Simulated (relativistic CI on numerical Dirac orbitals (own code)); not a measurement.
**Line list: Electric-dipole lines, Es51+**

Computed by Dirac-Coulomb-Breit CI, KLI orbitals optimised for each configuration, model QED (radiative potential, 1s self-energy scaled to tabulated hydrogen-like ionisation energies), unscaled Slater integrals (own radial code, finite nucleus).

CI space (outside the closed core [Ar] 3d10): 4s²4p⁶4d¹⁰4f², 4s²4p⁶4d⁹4f³, 4s²4p⁵4d¹⁰4f³, 4s²4p⁶4d¹⁰4f5s, 4s²4p⁶4d¹⁰4f5p, 4s4p⁶4d¹⁰4f³, 4s²4p⁶4d¹⁰5s², 4s²4p⁶4d⁹4f²5s, 4s²4p⁶4d¹⁰4f5d, 4s²4p⁶4d¹⁰5s5p, 4s²4p⁶4d⁹4f5s², 4s²4p⁶4d¹⁰5p², 4s²4p⁶4d¹⁰5s5d, 4s²4p⁶4d¹⁰4f5f, 4s²4p⁶4d⁹4f²5p, 4p⁶4d¹⁰4f⁴. Levels of other configurations are missing.

```csv
λ vac (nm),Lower,Upper,A (s⁻¹),gf,Branching (%)
3.1209,4s²4p⁶4d¹⁰4f² ³F2 [2],4s²4p⁶4d⁹4f³ ³D°1 [187],2.16e+11,9.45e-02,19.5
3.1787,4s²4p⁶4d¹⁰4f² ³H4 [1],4s²4p⁶4d⁹4f³ ³G°3 [153],4.39e+11,4.66e-01,33.2
3.2062,4s²4p⁶4d¹⁰4f² ³H4 [1],4s²4p⁶4d⁹4f³ ⁵F°5 [139],2.92e+11,4.94e-01,78.6
3.2127,4s²4p⁶4d¹⁰4f² ³F2 [2],4s²4p⁶4d⁹4f³ ³F°3 [156],1.15e+11,1.25e-01,75.7
3.2142,4s²4p⁶4d¹⁰4f² ³H4 [1],4s²4p⁶4d⁹4f³ ³I°5 [136],1.47e+12,2.51e+00,98.9
3.2222,4s²4p⁶4d¹⁰4f² ³F2 [2],4s²4p⁶4d⁹4f³ ³G°3 [153],8.54e+11,9.30e-01,64.5
3.2286,4s²4p⁶4d¹⁰4f² ³H5 [4],4s²4p⁶4d⁹4f³ ¹G°4 [200],3.37e+11,4.73e-01,37.5
3.2328,4s²4p⁶4d¹⁰4f² ³H5 [4],4s²4p⁶4d⁹4f³ ³I°6 [198],3.02e+11,6.15e-01,33.6
3.2358,4s²4p⁶4d¹⁰4f² ³P0 [3],4s²4p⁶4d⁹4f³ ³D°1 [187],6.77e+11,3.19e-01,61.1
3.2443,4s²4p⁶4d¹⁰4f² ³F2 [2],4s²4p⁶4d⁹4f³ ³F°2 [141],5.77e+11,4.55e-01,97.1
3.2455,4s²4p⁶4d¹⁰4f² ³H5 [4],4s²4p⁶4d⁹4f³ ³H°5 [191],4.49e+11,7.80e-01,45.1
3.2514,4s²4p⁶4d¹⁰4f² ¹G4 [5],4s²4p⁶4d⁹4f³ ¹G°4 [200],1.25e+11,1.78e-01,13.9
3.2535,4s²4p⁶4d¹⁰4f² ³F2 [2],4s²4p⁶4d⁹4f³ ³F°2 [138],3.42e+11,2.72e-01,97.4
3.2548,4s²4p⁶4d¹⁰4f² ³F3 [6],4s²4p⁶4d⁹4f³ ¹G°4 [200],4.27e+11,6.10e-01,47.6
3.2573,4s²4p⁶4d¹⁰4f² ³H5 [4],4s²4p⁶4d⁹4f³ ³F°4 [188],1.77e+11,2.54e-01,30.0
3.2593,4s²4p⁶4d¹⁰4f² ¹G4 [5],4s²4p⁶4d⁹4f³ ³D°3 [194],1.62e+11,1.81e-01,23.7
3.2626,4s²4p⁶4d¹⁰4f² ³F3 [6],4s²4p⁶4d⁹4f³ ³D°3 [194],4.51e+11,5.04e-01,65.9
3.2633,4s²4p⁶4d¹⁰4f² ¹G4 [5],4s²4p⁶4d⁹4f³ ³G°5 [193],1.15e+11,2.02e-01,68.6
3.2649,4s²4p⁶4d¹⁰4f² ³H5 [4],4s²4p⁶4d⁹4f³ ³H°6 [183],4.80e+10,9.97e-02,92.5
3.2674,4s²4p⁶4d¹⁰4f² ¹G4 [5],4s²4p⁶4d⁹4f³ ³F°4 [192],9.44e+10,1.36e-01,66.2
3.2685,4s²4p⁶4d¹⁰4f² ¹G4 [5],4s²4p⁶4d⁹4f³ ³H°5 [191],5.06e+11,8.91e-01,50.8
3.2746,4s²4p⁶4d¹⁰4f² ³F3 [6],4s²4p⁶4d⁹4f³ ³D°3 [190],1.62e+11,1.82e-01,69.4
3.2805,4s²4p⁶4d¹⁰4f² ¹G4 [5],4s²4p⁶4d⁹4f³ ³F°4 [188],4.06e+11,5.90e-01,68.8
3.2809,4s²4p⁶4d¹⁰4f² ³H5 [4],4s²4p⁶4d⁹4f³ ³H°6 [178],1.82e+11,3.82e-01,97.7
3.2836,4s²4p⁶4d¹⁰4f² ³H4 [1],4s²4p⁶4d⁹4f³ ³G°3 [108],9.79e+10,1.11e-01,53.4
3.2897,4s²4p⁶4d¹⁰4f² ¹G4 [5],4s²4p⁶4d⁹4f³ ³D°3 [182],5.25e+11,5.97e-01,78.8
3.2905,4s²4p⁶4d¹⁰4f² ³H5 [4],4s²4p⁶4d⁹4f³ ¹G°4 [175],2.12e+11,3.09e-01,64.3
3.2957,4s²4p⁶4d¹⁰4f² ³H4 [1],4s²4p⁶4d⁹4f³ ³F°3 [104],3.71e+11,4.23e-01,70.5
3.3006,4s²4p⁶4d¹⁰4f² ³H4 [1],4s²4p⁶4d⁹4f³ ⁵I°4 [102],7.84e+11,1.15e+00,99.8
3.3043,4s²4p⁶4d¹⁰4f² ³F3 [6],4s²4p⁶4d⁹4f³ ⁵F°2 [180],6.14e+11,5.03e-01,86.3
3.3113,4s²4p⁶4d¹⁰4f² ³H5 [4],4s²4p⁶4d⁹4f³ ³H°6 [169],3.54e+11,7.57e-01,90.2
3.3117,4s²4p⁶4d¹⁰4f² ³H5 [4],4s²4p⁶4d⁹4f³ ³F°4 [168],9.19e+10,1.36e-01,59.0
3.3127,4s²4p⁶4d¹⁰4f² ¹I6 [7],4s²4p⁶4d⁹4f³ ³I°6 [198],5.94e+11,1.27e+00,66.2
3.3161,4s²4p⁶4d¹⁰4f² ¹I6 [7],4s²4p⁶4d⁹4f³ ⁵L°6 [195],7.38e+10,1.58e-01,98.0
3.3177,4s²4p⁶4d¹⁰4f² ³F3 [6],4s²4p⁶4d⁹4f³ ¹G°4 [175],1.03e+11,1.54e-01,31.4
3.3225,4s²4p⁶4d¹⁰4f² ³F2 [2],4s²4p⁶4d⁹4f³ ³D°1 [111],5.86e+11,2.91e-01,95.0
3.3235,4s²4p⁶4d¹⁰4f² ³H5 [4],4s²4p⁶4d⁹4f³ ³G°5 [166],1.79e+11,3.27e-01,67.3
3.3378,4s²4p⁶4d¹⁰4f² ³H5 [4],4s²4p⁶4d⁹4f³ ³I°6 [161],6.17e+10,1.34e-01,95.6
3.3426,4s²4p⁶4d¹⁰4f² ³F2 [2],4s²4p⁶4d⁹4f³ ³F°3 [104],1.49e+11,1.75e-01,28.4
3.3476,4s²4p⁶4d¹⁰4f² ¹G4 [5],4s²4p⁶4d⁹4f³ ³G°5 [166],7.83e+10,1.45e-01,29.4
3.3721,4s²4p⁶4d¹⁰4f² ³H5 [4],4s²4p⁶4d⁹4f³ ³H°6 [152],1.23e+11,2.72e-01,90.8
3.3947,4s²4p⁶4d¹⁰4f² ¹G4 [5],4s²4p⁶4d⁹4f³ ³G°5 [154],1.43e+11,2.71e-01,69.8
3.4014,4s²4p⁶4d¹⁰4f² ³H5 [4],4s²4p⁶4d⁹4f³ ⁵F°5 [139],5.29e+10,1.01e-01,14.3
3.4140,4s²4p⁶4d¹⁰4f² ³F3 [6],4s²4p⁶4d⁹4f³ ³F°4 [145],7.48e+10,1.18e-01,58.8
3.4674,4s²4p⁶4d¹⁰4f² ¹I6 [7],4s²4p⁶4d⁹4f³ ³I°7 [146],9.49e+10,2.57e-01,98.7
```

Terms are leading LS components. Brackets give the number of a level in order of energy, since labels repeat. The list gives strong lines, with weight on those to low levels, without lines whose two gauges differ by over a factor of 2.5, among the lowest 200 of 1766 levels, so that lines to higher ones, which can be the strongest, are missing. Levels whose partners in the same complex of configurations lie outside the list can be far off, and so can their lines. Rates are taken at the computed energies, electric ones in the length gauge.

At this charge energies of transitions that change n are usually good to better than 1 %, and those within a shell (Δn = 0) to a few per cent.

LS names give the leading component of a level, which can be under half, so a name can repeat, a term be missing and a line seem to break the LS rules.

The run behind this took 2 s on one thread (processor not recorded).
